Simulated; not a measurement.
Isolated molecules relaxed with PBE0-D4/def2-TZVP; ΔE leaves out vibrations. CBS: MP2 limit from def2 TZ/QZ plus the TZ coupled-cluster correction, frozen cores. This one scheme is used for every species. Functionals use def2-TZVPP. B3LYP here is the variant with VWN-RPA as its local correlation; programs differ in this. One conformer a species, not always the lowest.

`C=C[SiH2]N[SiH2]O` → `C=C[SiH2]N` + `O[SiH]`  (silylene formation by 1,1-elimination)

| level | ΔE (kJ/mol) | difference from CCSD(T)/CBS |
| --- | --- | --- |
| PBE-D4 | 247.9 | -14.5 |
| r2SCAN-D4 | 274.2 | 11.8 |
| PBE0-D4 | 265.3 | 2.9 |
| B3LYP-D4 | 254.4 | -8.0 |
| ωB97X-V | 267.7 | 5.3 |
| ωB97M-V | 254.0 | -8.4 |
| B2PLYP | 250.7 | -11.7 |
| PBE | 234.7 | -27.7 |
| r2SCAN | 270.4 | 8.0 |
| PBE0 | 253.6 | -8.8 |
| B3LYP | 233.6 | -28.8 |
| HF/def2-TZVPP | 254.6 | -7.8 |
| MP2/def2-TZVPP | 275.5 | 13.1 |
| SCS-MP2/def2-TZVPP | 265.0 | 2.6 |
| CCSD/def2-TZVPP | 254.9 | -7.5 |
| CCSD(T)/def2-TZVPP | 256.7 | -5.7 |
| HF/def2-QZVPP | 255.4 | -7.0 |
| MP2/def2-QZVPP | 279.0 | 16.6 |
| SCS-MP2/def2-QZVPP | 268.8 | 6.4 |
| HF/CBS(def2) | 255.5 | -6.9 |
| MP2/CBS(def2) | 281.1 | 18.7 |
| CCSD/CBS(def2) | 260.6 | -1.8 |
| CCSD(T)/CBS | 262.4 | 0 |

Largest T1 diagnostic among the species: 0.016.

From PBE to PBE0 (25 % exact exchange), in def2-TZVPP and without D4, ΔE moves by +18.9 kJ/mol. The D4 term adds +20.7 kJ/mol with B3LYP and +11.7 kJ/mol with PBE0; it sums over pairs of atoms, weighted by their polarisabilities, and B3LYP, whose exchange is more repulsive, gets the larger term.

CCSD(T)/CBS has its own doubt, a few kJ/mol and more with outer-core shells, so smaller differences from it don't rank the levels.

Wall times of runs on species here (4 to 15 atoms): PBE0-D4/def2-TZVPP single point (3 runs), 0.3 to 6.5 s each on 2 to 4 threads, plus one NVIDIA H100 GPU for one of the runs; PBE0-D4/def2-TZVP vibrational analysis (2 runs), 6 s to 5.3 min each on 2 to 4 threads. They ran on AMD EPYC 7R13 or Arm Neoverse V2 (where recorded). Some hosts and some GPUs were shared, and the program was a development build.
